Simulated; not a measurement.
One change: `C=[CH][Al]([OH])[OH]` becomes `C[O][Al]([OH])[OH]`.

PBE0-D4/def2-TZVP geometries, multiplicity 1. Each molecule was computed in one conformer, which needn't be the lowest.

```csv
property,`C=[CH][Al]([OH])[OH]`
size of the dipole moment (PBE/def2-TZVPP) / D,1.34
LUMO energy (ωB97M-V/def2-TZVPP) / eV,1.15
LUMO energy (PBE0/def2-TZVPP) / eV,-0.81
HOMO–LUMO gap (B3LYP/def2-TZVPP) / eV,6.80
HOMO energy (B3LYP/def2-TZVPP) / eV,-7.84
HOMO energy (PBE/def2-TZVPP) / eV,-6.95
```

(1) What does the change do to each property? (Estimate.)

Results:

(1) The calculation gave: 
```
                                      property  `C[O][Al]([OH])[OH]`  shift
size of the dipole moment (PBE/def2-TZVPP) / D                  0.31  -1.03
         LUMO energy (ωB97M-V/def2-TZVPP) / eV                  1.21   0.06
            LUMO energy (PBE0/def2-TZVPP) / eV                 -0.35   0.46
         HOMO–LUMO gap (B3LYP/def2-TZVPP) / eV                  7.15   0.35
           HOMO energy (B3LYP/def2-TZVPP) / eV                 -7.83   0.01
             HOMO energy (PBE/def2-TZVPP) / eV                 -6.50   0.45
```

Dipoles are sizes alone; their direction can turn.

B3LYP here is the variant with VWN-RPA as its local correlation; programs differ in this.

Positive LUMOs are unbound, so they and the gaps depend on the basis.

Wall-clock times of runs on species here (10 atoms): PBE0-D4/def2-TZVPP single point (2 runs), 2.5 to 2.6 s each; B97M-V/def2-TZVPP single point, 8 s; wB97M-V/def2-TZVPP single point (2 runs), 10 s each; PBE0-D4/def2-TZVP relaxation (2 runs), 22 to 32 s each; PBE0-D4/def2-TZVP vibrational analysis, 1.9 min. They ran on 4 threads of Arm Neoverse V1. The hosts were shared, so the times are rough. The program was a development build.
